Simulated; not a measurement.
Nudged elastic band run: CH$_{7}$FInNSi

input.yaml

```yaml
crystal:
  periodic: [false, false, false]
  atoms:
    - { symbol: C, position_ang: [-2.307794, 0.290055, 0.485814] }
    - { symbol: In, position_ang: [-0.3031, 0.565029, 1.28943] }
    - { symbol: Si, position_ang: [1.72759, 0.164956, -0.264133] }
    - { symbol: "N", position_ang: [1.418435, -1.211079, -1.235581] }
    - { symbol: F, position_ang: [1.918064, 1.52788, -1.147947] }
    - { symbol: H, position_ang: [-2.52414, -0.781057, 0.41858] }
    - { symbol: H, position_ang: [-3.062962, 0.752076, 1.124641] }
    - { symbol: H, position_ang: [-2.385032, 0.709884, -0.520163] }
    - { symbol: H, position_ang: [-0.134257, 1.004013, 2.961501] }
    - { symbol: H, position_ang: [3.050573, -0.067146, 0.357944] }
    - { symbol: H, position_ang: [0.524946, -1.353135, -1.676358] }
    - { symbol: H, position_ang: [2.154577, -1.656677, -1.759828] }
basis:
  gaussian: { orbitals: def2-SVP }
hamiltonian:
  xc: { name: BHLYP }
  dispersion: d4
neb:
  order_check: false
  images: 5
  f_tol: 0.05
  max_iterations: 60
  final_atoms:
    - { symbol: C, position_ang: [-1.77960228, 0.14763239, 0.09962707] }
    - { symbol: In, position_ang: [-0.89164694, 1.65159169, 1.63298927] }
    - { symbol: Si, position_ang: [2.23542025, 0.4522826, 0.48837463] }
    - { symbol: "N", position_ang: [1.14070869, -0.77063693, -0.69534497] }
    - { symbol: F, position_ang: [1.20520039, 1.71932681, 0.03599359] }
    - { symbol: H, position_ang: [-1.57025186, -0.91418947, 0.29574037] }
    - { symbol: H, position_ang: [-2.86838546, 0.25186268, 0.18722558] }
    - { symbol: H, position_ang: [-1.54308424, 0.36728451, -0.95076112] }
    - { symbol: H, position_ang: [1.34708618, -0.00835116, 1.65958567] }
    - { symbol: H, position_ang: [1.38425505, -0.65943863, -1.67292197] }
    - { symbol: H, position_ang: [0.15133182, -0.54326083, -0.5874126] }
    - { symbol: H, position_ang: [1.26586841, -1.74930466, -0.45919553] }
  initial_path:
    images:
      - { positions_ang: [[-2.307794, 0.290055, 0.485814], [-0.3031, 0.565029, 1.28943], [1.72759, 0.164956, -0.264133], [1.418435, -1.211079, -1.235581], [1.918064, 1.52788, -1.147947], [-2.52414, -0.781057, 0.41858], [-3.062962, 0.752076, 1.124641], [-2.385032, 0.709884, -0.520163], [-0.134257, 1.004013, 2.961501], [3.050573, -0.067146, 0.357944], [0.524946, -1.353135, -1.676358], [2.154577, -1.656677, -1.759828]] }
      - { positions_ang: [[-2.12216848, 0.2647727, 0.43465275], [-0.24961628, 0.60206295, 1.37309272], [1.60765587, 0.25614497, -0.16066694], [1.42296608, -1.13486235, -1.15879516], [1.6821334, 1.62797495, -1.05872756], [-2.31449116, -0.79182164, 0.31827918], [-2.89747438, 0.69340359, 1.09452833], [-2.21357187, 0.7528795, -0.5581224], [-0.05087088, 0.76074981, 2.54406694], [2.82556572, -0.14256529, 0.10833739], [0.49047586, -1.23071374, -1.60767934], [1.89629612, -1.71322646, -1.29506591]] }
      - { positions_ang: [[-1.93654295, 0.23949039, 0.3834915], [-0.19613256, 0.6390969, 1.45675545], [1.48772174, 0.34733395, -0.05720087], [1.42749715, -1.05864569, -1.08200932], [1.4462028, 1.7280699, -0.96950813], [-2.10484232, -0.80258628, 0.21797835], [-2.73198677, 0.63473118, 1.06441567], [-2.04211173, 0.79587501, -0.5960818], [0.03251524, 0.51748662, 2.12663288], [2.60055844, -0.21798459, -0.14126922], [0.45600572, -1.10829247, -1.53900069], [1.63801524, -1.76977593, -0.83030382]] }
      - { positions_ang: [[-1.75091743, 0.21420809, 0.33233025], [-0.14264884, 0.67613085, 1.54041817], [1.36778761, 0.43852292, 0.04626519], [1.43202823, -0.98242904, -1.00522348], [1.2102722, 1.82816485, -0.88028869], [-1.89519349, -0.81335092, 0.11767753], [-2.56649915, 0.57605877, 1.034303], [-1.8706516, 0.83887051, -0.63404121], [0.11590136, 0.27422343, 1.70919882], [2.37555117, -0.29340388, -0.39087583], [0.42153558, -0.98587121, -1.47032203], [1.37973436, -1.82632539, -0.36554173]] }
      - { positions_ang: [[-1.76047904, 0.19201619, 0.25476253], [-0.39231487, 1.00128446, 1.57127521], [1.65699849, 0.44310948, 0.19363501], [1.33492171, -0.91183167, -0.90193065], [1.2085816, 1.79188551, -0.57486126], [-1.78687961, -0.84696377, 0.17703181], [-2.66712792, 0.46799341, 0.75194386], [-1.76146248, 0.68167518, -0.73961451], [0.5262963, 0.1800319, 1.69266111], [2.04511913, -0.41541546, -0.81822455], [0.33146766, -0.83833441, -1.17601889], [1.34177904, -1.80065182, -0.39675966]] }
      - { positions_ang: [[-1.77004066, 0.16982429, 0.1771948], [-0.64198091, 1.32643807, 1.60213224], [1.94620937, 0.44769604, 0.34100482], [1.2378152, -0.8412343, -0.79863781], [1.206891, 1.75560616, -0.26943384], [-1.67856574, -0.88057662, 0.23638609], [-2.76775669, 0.35992805, 0.46958472], [-1.65227336, 0.52447984, -0.84518781], [0.93669124, 0.08584037, 1.67612339], [1.71468709, -0.53742704, -1.24557326], [0.24139974, -0.69079762, -0.88171574], [1.30382373, -1.77497824, -0.4279776]] }
      - { positions_ang: [[-1.77960228, 0.14763239, 0.09962707], [-0.89164694, 1.65159169, 1.63298927], [2.23542025, 0.4522826, 0.48837463], [1.14070869, -0.77063693, -0.69534497], [1.20520039, 1.71932681, 0.03599359], [-1.57025186, -0.91418947, 0.29574037], [-2.86838546, 0.25186268, 0.18722558], [-1.54308424, 0.36728451, -0.95076112], [1.34708618, -0.00835116, 1.65958567], [1.38425505, -0.65943863, -1.67292197], [0.15133182, -0.54326083, -0.5874126], [1.26586841, -1.74930466, -0.45919553]] }
```

Run as:

```bash
$ dft run input.yaml --threads 2 --pin off --max-ram 3072MiB --backend cpu --events-out ev --progress --plain --runs-dir out
```

Output, in part (warnings, iteration lines):

```
NEB end point (image 0): max|allowed force component| = 1.114e-2 eV/Å (the criterion of neb.relax_end_points is 1.000e-2)
NEB end point (image 6): max|allowed force component| = 1.524e-2 eV/Å (the criterion of neb.relax_end_points is 1.000e-2)
NEB iter   1: max|band force component| = 4.938e2 eV/Å  barrier→ = 127.7623 eV  barrier← = 126.8599 eV  Δτ_max = 0.2000 Å  (202 SCF iters)
NEB iter   2: max|band force component| = 3.183e2 eV/Å  barrier→ = 93.2796 eV  barrier← = 92.3773 eV  Δτ_max = 0.2000 Å  (182 SCF iters)
NEB iter   3: max|band force component| = 1.607e2 eV/Å  barrier→ = 52.1710 eV  barrier← = 51.2686 eV  Δτ_max = 0.2000 Å  (172 SCF iters)
NEB iter   4: max|band force component| = 8.570e1 eV/Å  barrier→ = 30.9629 eV  barrier← = 30.0605 eV  Δτ_max = 0.2000 Å  (163 SCF iters)
NEB iter   5: max|band force component| = 5.419e1 eV/Å  barrier→ = 18.6523 eV  barrier← = 17.7500 eV  Δτ_max = 0.1985 Å  (160 SCF iters)
NEB iter   6: max|band force component| = 3.455e1 eV/Å  barrier→ = 11.5169 eV  barrier← = 10.6145 eV  Δτ_max = 0.2000 Å  (157 SCF iters)
NEB iter   7: max|band force component| = 1.694e1 eV/Å  barrier→ = 7.9381 eV  barrier← = 7.0357 eV  Δτ_max = 0.1022 Å  (158 SCF iters)
NEB iter   8: max|band force component| = 1.313e1 eV/Å  barrier→ = 5.4766 eV  barrier← = 4.5743 eV  Δτ_max = 0.1020 Å  (155 SCF iters)
NEB iter   9: max|band force component| = 9.038e0 eV/Å  barrier→ = 3.8538 eV  barrier← = 2.9514 eV  Δτ_max = 0.2000 Å  (158 SCF iters)
NEB iter  10: max|band force component| = 4.742e0 eV/Å  barrier→ = 3.0361 eV  barrier← = 2.1337 eV  Δτ_max = 0.2000 Å  (159 SCF iters)
NEB iter  11: max|band force component| = 3.087e0 eV/Å  barrier→ = 2.8069 eV  barrier← = 1.9045 eV  Δτ_max = 0.2000 Å  (154 SCF iters)
NEB iter  12: max|band force component| = 2.277e0 eV/Å  barrier→ = 2.2813 eV  barrier← = 1.3789 eV  Δτ_max = 0.2000 Å  (152 SCF iters)
NEB iter  13: max|band force component| = 1.948e0 eV/Å  barrier→ = 2.6966 eV  barrier← = 1.7942 eV  Δτ_max = 0.2000 Å  (158 SCF iters)
NEB iter  14: max|band force component| = 2.534e0 eV/Å  barrier→ = 2.7458 eV  barrier← = 1.8434 eV  Δτ_max = 0.0998 Å  (155 SCF iters)
NEB iter  15: max|band force component| = 1.843e0 eV/Å  barrier→ = 2.4812 eV  barrier← = 1.5788 eV  Δτ_max = 0.0998 Å  (157 SCF iters)
NEB iter  16: max|band force component| = 1.707e0 eV/Å  barrier→ = 2.0753 eV  barrier← = 1.1729 eV  Δτ_max = 0.1019 Å  (158 SCF iters)
NEB iter  17: max|band force component| = 1.916e0 eV/Å  barrier→ = 1.6945 eV  barrier← = 0.7922 eV  Δτ_max = 0.1001 Å  (158 SCF iters)
NEB iter  18: max|band force component| = 1.972e0 eV/Å  barrier→ = 1.3253 eV  barrier← = 0.4229 eV  Δτ_max = 0.0955 Å  (149 SCF iters)
NEB iter  19: max|band force component| = 1.937e0 eV/Å  barrier→ = 1.3140 eV  barrier← = 0.4116 eV  Δτ_max = 0.2000 Å  (146 SCF iters)
NEB iter  20: max|band force component| = 2.073e0 eV/Å  barrier→ = 1.3066 eV  barrier← = 0.4042 eV  Δτ_max = 0.1007 Å  (153 SCF iters)
NEB iter  21: max|band force component| = 5.332e-1 eV/Å  barrier→ = 1.2999 eV  barrier← = 0.3975 eV  Δτ_max = 0.2000 Å  (154 SCF iters)
NEB iter  22: max|band force component| = 5.462e-1 eV/Å  barrier→ = 1.2883 eV  barrier← = 0.3859 eV  Δτ_max = 0.1001 Å  (151 SCF iters)
NEB iter  23: max|band force component| = 4.545e-1 eV/Å  barrier→ = 1.2792 eV  barrier← = 0.3768 eV  CI = image 4  Δτ_max = 0.1004 Å  (154 SCF iters)
NEB iter  24: max|band force component| = 4.758e-1 eV/Å  barrier→ = 1.2724 eV  barrier← = 0.3700 eV  CI = image 4  Δτ_max = 0.0501 Å  (155 SCF iters)
NEB iter  25: max|band force component| = 3.860e-1 eV/Å  barrier→ = 1.2683 eV  barrier← = 0.3659 eV  CI = image 4  Δτ_max = 0.0502 Å  (153 SCF iters)
NEB iter  26: max|band force component| = 4.219e-1 eV/Å  barrier→ = 1.2642 eV  barrier← = 0.3619 eV  CI = image 4  Δτ_max = 0.1013 Å  (155 SCF iters)
NEB iter  27: max|band force component| = 3.397e-1 eV/Å  barrier→ = 1.2530 eV  barrier← = 0.3506 eV  CI = image 4  Δτ_max = 0.1011 Å  (155 SCF iters)
NEB iter  28: max|band force component| = 3.603e-1 eV/Å  barrier→ = 1.2420 eV  barrier← = 0.3396 eV  CI = image 4  Δτ_max = 0.0503 Å  (156 SCF iters)
NEB iter  29: max|band force component| = 2.824e-1 eV/Å  barrier→ = 1.2371 eV  barrier← = 0.3347 eV  CI = image 4  Δτ_max = 0.0503 Å  (156 SCF iters)
NEB iter  30: max|band force component| = 2.223e-1 eV/Å  barrier→ = 1.2325 eV  barrier← = 0.3302 eV  CI = image 4  Δτ_max = 0.0502 Å  (156 SCF iters)
NEB iter  31: max|band force component| = 2.082e-1 eV/Å  barrier→ = 1.2286 eV  barrier← = 0.3262 eV  CI = image 4  Δτ_max = 0.1006 Å  (153 SCF iters)
NEB iter  32: max|band force component| = 1.614e-1 eV/Å  barrier→ = 1.2234 eV  barrier← = 0.3210 eV  CI = image 4  Δτ_max = 0.1001 Å  (153 SCF iters)
NEB iter  33: max|band force component| = 2.758e-1 eV/Å  barrier→ = 1.2283 eV  barrier← = 0.3259 eV  CI = image 4  Δτ_max = 0.0504 Å  (152 SCF iters)
NEB iter  34: max|band force component| = 3.782e-1 eV/Å  barrier→ = 1.2347 eV  barrier← = 0.3323 eV  CI = image 4  Δτ_max = 0.0501 Å  (154 SCF iters)
NEB iter  35: max|band force component| = 4.930e-1 eV/Å  barrier→ = 1.2421 eV  barrier← = 0.3397 eV  CI = image 4  Δτ_max = 0.1001 Å  (154 SCF iters)
NEB iter  36: max|band force component| = 3.015e-1 eV/Å  barrier→ = 1.2499 eV  barrier← = 0.3475 eV  CI = image 4  Δτ_max = 0.1001 Å  (152 SCF iters)
NEB iter  37: max|band force component| = 4.117e-1 eV/Å  barrier→ = 1.2527 eV  barrier← = 0.3503 eV  CI = image 4  Δτ_max = 0.1005 Å  (154 SCF iters)
NEB iter  38: max|band force component| = 3.554e-1 eV/Å  barrier→ = 1.2478 eV  barrier← = 0.3454 eV  CI = image 4  Δτ_max = 0.1005 Å  (154 SCF iters)
NEB iter  39: max|band force component| = 3.121e-1 eV/Å  barrier→ = 1.2395 eV  barrier← = 0.3371 eV  CI = image 4  Δτ_max = 0.1003 Å  (156 SCF iters)
NEB iter  40: max|band force component| = 4.411e-1 eV/Å  barrier→ = 1.2256 eV  barrier← = 0.3232 eV  CI = image 4  Δτ_max = 0.1007 Å  (145 SCF iters)
NEB iter  41: max|band force component| = 6.201e-1 eV/Å  barrier→ = 1.2283 eV  barrier← = 0.3259 eV  CI = image 4  Δτ_max = 0.2000 Å  (155 SCF iters)
NEB iter  42: max|band force component| = 5.175e-1 eV/Å  barrier→ = 1.2247 eV  barrier← = 0.3223 eV  CI = image 4  Δτ_max = 0.2000 Å  (154 SCF iters)
NEB iter  43: max|band force component| = 5.613e-1 eV/Å  barrier→ = 1.2244 eV  barrier← = 0.3220 eV  CI = image 4  Δτ_max = 0.2000 Å  (153 SCF iters)
NEB iter  44: max|band force component| = 4.478e-1 eV/Å  barrier→ = 1.2244 eV  barrier← = 0.3220 eV  CI = image 4  Δτ_max = 0.2000 Å  (140 SCF iters)
NEB iter  45: max|band force component| = 3.653e-1 eV/Å  barrier→ = 1.2243 eV  barrier← = 0.3219 eV  CI = image 4  Δτ_max = 0.2000 Å  (140 SCF iters)
NEB iter  46: max|band force component| = 3.016e-1 eV/Å  barrier→ = 1.2243 eV  barrier← = 0.3219 eV  CI = image 4  Δτ_max = 0.1979 Å  (135 SCF iters)
NEB iter  47: max|band force component| = 2.476e-1 eV/Å  barrier→ = 1.2243 eV  barrier← = 0.3219 eV  CI = image 4  Δτ_max = 0.1994 Å  (134 SCF iters)
NEB iter  48: max|band force component| = 3.378e-1 eV/Å  barrier→ = 1.2243 eV  barrier← = 0.3219 eV  CI = image 4  Δτ_max = 0.1000 Å  (131 SCF iters)
NEB iter  49: max|band force component| = 2.332e-1 eV/Å  barrier→ = 1.2243 eV  barrier← = 0.3219 eV  CI = image 4  Δτ_max = 0.1012 Å  (143 SCF iters)
NEB iter  50: max|band force component| = 1.210e-1 eV/Å  barrier→ = 1.2243 eV  barrier← = 0.3219 eV  CI = image 4  Δτ_max = 0.0996 Å  (142 SCF iters)
NEB iter  51: max|band force component| = 8.732e-2 eV/Å  barrier→ = 1.2242 eV  barrier← = 0.3219 eV  CI = image 4  Δτ_max = 0.1007 Å  (142 SCF iters)
NEB iter  52: max|band force component| = 1.485e-1 eV/Å  barrier→ = 1.2242 eV  barrier← = 0.3218 eV  CI = image 4  Δτ_max = 0.0500 Å  (141 SCF iters)
NEB iter  53: max|band force component| = 7.966e-2 eV/Å  barrier→ = 1.2242 eV  barrier← = 0.3219 eV  CI = image 4  Δτ_max = 0.0500 Å  (143 SCF iters)
NEB iter  54: max|band force component| = 1.003e-1 eV/Å  barrier→ = 1.2247 eV  barrier← = 0.3223 eV  CI = image 4  Δτ_max = 0.0500 Å  (139 SCF iters)
NEB iter  55: max|band force component| = 5.732e-2 eV/Å  barrier→ = 1.2250 eV  barrier← = 0.3226 eV  CI = image 4  Δτ_max = 0.0999 Å  (144 SCF iters)
NEB iter  56: max|band force component| = 6.344e-2 eV/Å  barrier→ = 1.2250 eV  barrier← = 0.3226 eV  CI = image 4  Δτ_max = 0.0501 Å  (144 SCF iters)
NEB iter  57: max|band force component| = 1.412e-1 eV/Å  barrier→ = 1.2260 eV  barrier← = 0.3236 eV  CI = image 4  Δτ_max = 0.0250 Å  (145 SCF iters)
NEB iter  58: max|band force component| = 1.432e-1 eV/Å  barrier→ = 1.2257 eV  barrier← = 0.3233 eV  CI = image 4  Δτ_max = 0.0501 Å  (126 SCF iters)
NEB iter  59: max|band force component| = 1.430e-1 eV/Å  barrier→ = 1.2247 eV  barrier← = 0.3223 eV  CI = image 4  Δτ_max = 0.1004 Å  (144 SCF iters)
NEB iter  60: max|band force component| = 2.317e-1 eV/Å  barrier→ = 1.2205 eV  barrier← = 0.3182 eV  CI = image 4  Δτ_max = 0.1004 Å  (148 SCF iters)
Error: NEB band did not converge after 60 iterations: max|band force component| = 2.32e-1 eV/Å (threshold 5.0e-2); raise `neb.max_iterations` in a new run, which can start from the last band evaluated (`neb.initial_path`, with `crystal.atoms` and `neb.final_atoms` set to its first and last images), …
```

It did not converge within its limit. The band didn't meet its force threshold, so its energies are provisional: the largest band force was still 0.23 eV/Å, and over the last iterations the top stayed at 1.23 eV. Neighbouring images lie up to 4.2 Å apart, so the band is torn or far too coarse. Inner images lie below an end point, which means an intermediate or an end that isn't the lowest structure nearby. The orbitals stay closed-shell, which can raise the energy where a bond breaks towards radicals; this wasn't checked here.

Final band (atoms are numbered from 1 in the order of the input):

| image | path coordinate (Å) | energy (eV) | In2–Si3 (Å) | In2–H9 (Å) | Si3–H10 (Å) |
| --- | --- | --- | --- | --- | --- |
| 0 | 0.00 | 0.00 | 2.59 | 1.74 | 1.48 |
| 1 | 4.15 | 0.03 | 2.59 | 1.74 | 1.48 |
| 2 | 8.30 | -0.40 | 3.81 | 3.44 | 1.47 |
| 3 | 12.46 | -0.31 | 3.86 | 2.73 | 1.47 |
| 4 | 16.61 | 1.22 | 3.78 | 2.40 | 2.54 |
| 5 | 18.60 | 1.09 | 3.79 | 2.39 | 2.59 |
| 6 | 20.59 | 0.90 | 3.54 | 2.79 | 2.58 |

Run time: 8.1 min on 2 threads of AMD EPYC 9R45 96-Core Processor (Zen 5) (shared host), peak memory 0.33 GiB.
